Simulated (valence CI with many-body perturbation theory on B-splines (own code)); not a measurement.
**Cf82+: electric-dipole lines**

Calculated by valence CI with perturbative core correlation (CI+MBPT): six valence electrons over a frozen Dirac-Fock core [Ne], radial functions for each j: 9 s, 9 p, 8 d, 6 f, 3 g, 1 h, with the one-electron correlation potential Σ1, the two-electron term Σ2, the three-electron term Σ3, Breit, model QED; selected CI, second order for the rest, scaled by the run's own slope (own B-spline code, finite nucleus).

The last digits are not significant, and no measured levels were compared; by estimate large intervals hold to a few tenths of a per cent, small ones and those within an open d or f shell to about a per cent. Among the levels kept, up to 1400 cm⁻¹ of a level comes from second order outside the variational space, and about a tenth of that is noise between levels of different J, which matters for small intervals.

Lines 151 to 187 of 187 in falling wavelength, among levels below 2115.9 eV, chosen from the strongest by gf and those to the six lowest levels. Wavelengths and rates use the calculated energies. Electric multipoles are in the length gauge with retardation, E1 and E2 with the static RPA response of the core. Weak lines are less certain than strong ones. Lines between different terms over intervals too small for the method are left out, as are lines whose strength nearly cancels. The highest levels of a list are the least certain.

Levels are named by their leading jj configuration (3d3/2^4 stands for four electrons in 3d with j = 3/2), which in mixed levels can hold well under half, so a name can repeat and another be missing. Letters in brackets count levels of one name in rising energy.

```
λ vac (Å)                               Upper                           Lower   A (s⁻¹)  log gf  Branch %
    7.198      (3s^2 3p1/2 3p3/2 3d3/2^2) J=2  (3s^2 3p1/2^2 3p3/2 3d3/2) J=3  1.76e+11   -2.17       4.6
    7.193  (3s^2 3p1/2 3p3/2^2 3d3/2) J=1 [b]      (3s^2 3p1/2^2 3p3/2^2) J=0  2.72e+12   -1.20      40.7
    7.171  (3s^2 3p1/2 3p3/2^2 3d3/2) J=1 [a]      (3s^2 3p1/2^2 3p3/2^2) J=2  2.92e+12   -1.17      65.3
    7.171  (3s 3p1/2^2 3p3/2^2 3d3/2) J=1 [b]  (3s^2 3p1/2^2 3p3/2 3d3/2) J=2  8.34e+12   -0.71      93.2
    7.160      (3s^2 3p1/2 3p3/2 3d3/2^2) J=1  (3s^2 3p1/2^2 3p3/2 3d3/2) J=0  1.30e+12   -1.52      32.6
    7.159      (3s 3p1/2^2 3p3/2^2 3d3/2) J=0  (3s^2 3p1/2^2 3p3/2 3d3/2) J=1  9.66e+12   -1.13      97.5
    7.158      (3s^2 3p1/2 3p3/2 3d3/2^2) J=1  (3s^2 3p1/2^2 3p3/2 3d3/2) J=1  7.27e+11   -1.78      18.3
    7.148  (3s 3p1/2^2 3p3/2^2 3d3/2) J=3 [b]  (3s^2 3p1/2^2 3p3/2 3d3/2) J=3  7.23e+12   -0.41      62.8
    7.145      (3s^2 3p1/2 3p3/2 3d3/2^2) J=2  (3s^2 3p1/2^2 3p3/2 3d3/2) J=2  2.43e+12   -1.03      63.9
    7.117  (3s^2 3p1/2 3p3/2^2 3d3/2) J=2 [a]      (3s^2 3p1/2^2 3p3/2^2) J=2  1.40e+10   -3.27      27.3
    7.113  (3s 3p1/2^2 3p3/2^2 3d3/2) J=2 [b]  (3s^2 3p1/2^2 3p3/2 3d3/2) J=1  4.55e+11   -1.76       4.3
    7.111  (3s 3p1/2^2 3p3/2^2 3d3/2) J=2 [b]  (3s^2 3p1/2^2 3p3/2 3d3/2) J=3  9.78e+12   -0.43      92.6
    7.104      (3s^2 3p1/2 3p3/2 3d3/2^2) J=1  (3s^2 3p1/2^2 3p3/2 3d3/2) J=2  1.82e+12   -1.38      45.9
    7.096  (3s 3p1/2^2 3p3/2^2 3d3/2) J=3 [b]  (3s^2 3p1/2^2 3p3/2 3d3/2) J=2  4.11e+12   -0.66      35.6
    7.075  (3s^2 3p1/2 3p3/2^2 3d3/2) J=1 [b]      (3s^2 3p1/2^2 3p3/2^2) J=2  3.86e+12   -1.06      57.7
    7.075  (3s^2 3p1/2 3p3/2^2 3d3/2) J=3 [a]      (3s^2 3p1/2^2 3p3/2^2) J=2  5.53e+11   -1.54      94.8
    7.059  (3s 3p1/2^2 3p3/2^2 3d3/2) J=2 [b]  (3s^2 3p1/2^2 3p3/2 3d3/2) J=2  1.27e+11   -2.33       1.2
    7.052      (3s^2 3p1/2 3p3/2 3d3/2^2) J=3  (3s^2 3p1/2^2 3p3/2 3d3/2) J=3  3.99e+12   -0.68      13.8
    7.044      (3s^2 3p1/2 3p3/2 3d3/2^2) J=4  (3s^2 3p1/2^2 3p3/2 3d3/2) J=3  1.18e+13   -0.10      99.7
    7.001      (3s^2 3p1/2 3p3/2 3d3/2^2) J=3  (3s^2 3p1/2^2 3p3/2 3d3/2) J=2  2.49e+13    0.11      86.0
    6.953  (3s^2 3p1/2 3p3/2^2 3d3/2) J=2 [b]      (3s^2 3p1/2^2 3p3/2^2) J=2  2.10e+12   -1.12      98.8
    6.886  (3s^2 3p1/2 3p3/2^2 3d3/2) J=1 [c]      (3s^2 3p1/2^2 3p3/2^2) J=0  4.62e+12   -1.01       9.9
    6.873  (3s^2 3p1/2 3p3/2^2 3d3/2) J=3 [b]      (3s^2 3p1/2^2 3p3/2^2) J=2  3.33e+13    0.22      99.9
    6.816  (3s^2 3p1/2 3p3/2^2 3d3/2) J=2 [c]      (3s^2 3p1/2^2 3p3/2^2) J=2  5.45e+13    0.28     100.0
    6.810  (3s^2 3p1/2 3p3/2^2 3d3/2) J=1 [d]      (3s^2 3p1/2^2 3p3/2^2) J=0  4.69e+13   -0.01      54.2
    6.778  (3s^2 3p1/2 3p3/2^2 3d3/2) J=1 [c]      (3s^2 3p1/2^2 3p3/2^2) J=2  4.19e+13   -0.06      90.0
    6.704  (3s^2 3p1/2 3p3/2^2 3d3/2) J=1 [d]      (3s^2 3p1/2^2 3p3/2^2) J=2  3.96e+13   -0.10      45.8
    6.104  (3s^2 3p1/2 3p3/2^2 3d5/2) J=1 [a]      (3s^2 3p1/2^2 3p3/2^2) J=0  4.67e+10   -3.11       7.1
    6.092  (3s^2 3p1/2 3p3/2^2 3d5/2) J=3 [a]      (3s^2 3p1/2^2 3p3/2^2) J=2  8.30e+09   -3.49      23.7
    6.019  (3s^2 3p1/2 3p3/2^2 3d5/2) J=1 [a]      (3s^2 3p1/2^2 3p3/2^2) J=2  6.71e+09   -3.96       1.0
    5.987  (3s^2 3p1/2 3p3/2^2 3d5/2) J=1 [b]      (3s^2 3p1/2^2 3p3/2^2) J=0  3.13e+10   -3.30       1.0
    5.951  (3s^2 3p1/2 3p3/2^2 3d5/2) J=2 [a]      (3s^2 3p1/2^2 3p3/2^2) J=2  3.47e+08   -5.04       0.3
    5.925  (3s^2 3p1/2 3p3/2^2 3d5/2) J=3 [b]      (3s^2 3p1/2^2 3p3/2^2) J=2  4.70e+07   -5.76       0.3
    5.912  (3s^2 3p1/2 3p3/2^2 3d5/2) J=2 [b]      (3s^2 3p1/2^2 3p3/2^2) J=2  5.17e+09   -3.87       0.2
    5.905  (3s^2 3p1/2 3p3/2^2 3d5/2) J=1 [b]      (3s^2 3p1/2^2 3p3/2^2) J=2  5.49e+11   -2.07      18.2
    5.879  (3s^2 3p1/2 3p3/2^2 3d5/2) J=3 [c]      (3s^2 3p1/2^2 3p3/2^2) J=2  3.29e+10   -2.92       1.1
    5.876  (3s^2 3p1/2 3p3/2^2 3d5/2) J=2 [c]      (3s^2 3p1/2^2 3p3/2^2) J=2  1.72e+11   -2.35       5.0
```

The run behind this needed 7.5 min on one thread of Intel Xeon at 2.3 GHz. The host was shared, so the time is rough.
